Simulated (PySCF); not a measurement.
**Basis-set dependence of population analyses: `C=C1C[C@@H]1[AlH2]`**

Species: C4H7Al.
Structure used (PBE0-D3(BJ)/def2-SVP), in Å, numbered top down from 1:
```xyz
12
C4H7Al angstrom
C     -1.282    1.447   -0.120
C     -0.756    0.231   -0.059
C     -0.735   -1.083    0.565
C      0.248   -0.721   -0.568
Al     2.027   -0.094   -0.100
H     -0.936    2.181   -0.854
H     -2.092    1.745    0.553
H     -1.550   -1.772    0.318
H     -0.347   -1.195    1.584
H      0.037   -1.161   -1.552
H      3.095    0.266   -1.222
H      2.331    0.128    1.446
```

PBE0 throughout (PySCF), one geometry, spherical d and f functions. One conformer (not necessarily the lowest) at the PBE0-D3(BJ)/def2-SVP geometry, without solvent, vibrations or thermal averaging. The first 7 of 11 kinds of atom are listed.

Mulliken charges (e):

```json
{"basis": "STO-3G", "functions": "36", "C1": "-0.197", "C2": "-0.035", "C3": "-0.188", "C4": "-0.318", "Al5": "+0.802", "H6": "+0.075", "H7": "+0.081"}
{"basis": "6-31G", "functions": "63", "C1": "-0.422", "C2": "+0.054", "C3": "-0.322", "C4": "-0.572", "Al5": "+0.707", "H6": "+0.159", "H7": "+0.164"}
{"basis": "pcSseg-0", "functions": "63", "C1": "-0.399", "C2": "-0.190", "C3": "-0.371", "C4": "-0.846", "Al5": "+1.060", "H6": "+0.219", "H7": "+0.226"}
{"basis": "6-31G*", "functions": "88", "C1": "-0.488", "C2": "+0.174", "C3": "-0.406", "C4": "-0.444", "Al5": "+0.428", "H6": "+0.172", "H7": "+0.177"}
{"basis": "cc-pVDZ", "functions": "109", "C1": "-0.077", "C2": "-0.086", "C3": "+0.005", "C4": "-0.280", "Al5": "+0.376", "H6": "+0.042", "H7": "+0.046"}
{"basis": "def2-SVP", "functions": "109", "C1": "-0.089", "C2": "-0.098", "C3": "-0.002", "C4": "-0.424", "Al5": "+0.630", "H6": "+0.044", "H7": "+0.048"}
{"basis": "aug-cc-pVDZ", "functions": "182", "C1": "+0.572", "C2": "+0.534", "C3": "+0.762", "C4": "+0.111", "Al5": "-0.153", "H6": "-0.421", "H7": "-0.401"}
{"basis": "6-311+G(2d,p)", "functions": "185", "C1": "-0.737", "C2": "+0.438", "C3": "-0.477", "C4": "-0.286", "Al5": "+0.663", "H6": "+0.123", "H7": "+0.127"}
{"basis": "def2-TZVP", "functions": "203", "C1": "-0.275", "C2": "-0.060", "C3": "-0.201", "C4": "-0.264", "Al5": "+0.354", "H6": "+0.130", "H7": "+0.132"}
{"basis": "cc-pVTZ", "functions": "252", "C1": "-0.273", "C2": "+0.051", "C3": "-0.241", "C4": "-0.210", "Al5": "+0.314", "H6": "+0.118", "H7": "+0.119"}
{"basis": "IGLO-III", "functions": "254", "C1": "-0.330", "C2": "+0.099", "C3": "-0.250", "C4": "-0.383", "Al5": "+0.763", "H6": "+0.107", "H7": "+0.116"}
```

IAO charges (e):

| basis | functions | C1 | C2 | C3 | C4 | Al5 | H6 | H7 |
| --- | --- | --- | --- | --- | --- | --- | --- | --- |
| STO-3G | 36 | -0.299 | -0.017 | -0.275 | -0.498 | +1.003 | +0.129 | +0.135 |
| 6-31G | 63 | -0.347 | +0.026 | -0.291 | -0.491 | +0.660 | +0.151 | +0.158 |
| pcSseg-0 | 63 | -0.328 | +0.009 | -0.286 | -0.508 | +0.694 | +0.146 | +0.154 |
| 6-31G* | 88 | -0.338 | +0.029 | -0.279 | -0.503 | +0.724 | +0.146 | +0.153 |
| cc-pVDZ | 109 | -0.346 | +0.030 | -0.283 | -0.502 | +0.724 | +0.148 | +0.154 |
| def2-SVP | 109 | -0.336 | +0.029 | -0.273 | -0.503 | +0.747 | +0.143 | +0.150 |
| aug-cc-pVDZ | 182 | -0.359 | +0.032 | -0.291 | -0.507 | +0.732 | +0.152 | +0.158 |
| 6-311+G(2d,p) | 185 | -0.359 | +0.031 | -0.292 | -0.517 | +0.754 | +0.152 | +0.159 |
| def2-TZVP | 203 | -0.358 | +0.032 | -0.291 | -0.519 | +0.759 | +0.151 | +0.158 |
| cc-pVTZ | 252 | -0.358 | +0.032 | -0.292 | -0.516 | +0.750 | +0.152 | +0.158 |
| IGLO-III | 254 | -0.361 | +0.032 | -0.292 | -0.519 | +0.760 | +0.152 | +0.159 |

Task: Which scheme is steadiest as the basis changes?

Result: Largest range over the bases for any column: IAO 0.34 e, Mulliken 1.31 e. IAO charges move least and Mulliken charges most, counted in e. Without the minimal STO-3G basis the ranges are IAO 0.10, Mulliken 1.31 e.

Task: How much do the charges still move between the two largest bases, cc-pVTZ and IGLO-III?

Result: At most, over all atoms: Mulliken 0.450 e, IAO 0.009 e.

Task: What do the same runs give for the total energy, the frontier levels and the dipole moment?

Result: 
```
        basis  energy (Eh)  HOMO (eV)  LUMO (eV)  μ (D)
       STO-3G    -393.8803      -4.88       3.48   0.84
        6-31G    -398.5929      -6.99      -1.31   0.85
     pcSseg-0    -398.0409      -7.34      -1.41   0.75
       6-31G*    -398.6490      -6.92      -1.19   0.87
      cc-pVDZ    -398.6749      -7.06      -1.27   0.82
     def2-SVP    -398.4831      -7.13      -1.25   0.80
  aug-cc-pVDZ    -398.6837      -7.14      -1.38   0.85
6-311+G(2d,p)    -398.7166      -7.15      -1.35   0.84
    def2-TZVP    -398.7317      -7.14      -1.30   0.85
      cc-pVTZ    -398.7304      -7.13      -1.30   0.86
     IGLO-III    -398.7348      -7.15      -1.26   0.84
```

The dipole is fixed by the density alone, so its range of 0.12 D shows that the density itself changes with the basis, not only its division among atoms.

Run times: 11 timed runs behind this (inputs of 12 atoms) took 3.8 to 27 s of wall time each (median 7.8 s), on one thread of Arm Neoverse V1 or Intel Xeon Platinum 8259CL. Among them: PBE0/STO-3G NMR shielding, 3.8 s; PBE0/6-31G* NMR shielding, 6 s; PBE0/6-31G NMR shielding, 7.5 s; PBE0/6-311+G(2d,p) NMR shielding, 15 s; PBE0/def2-TZVP NMR shielding, 19 s; PBE0/IGLO-III NMR shielding, 27 s. Each time covers all that its run computed. The hosts were shared, so the times are rough.
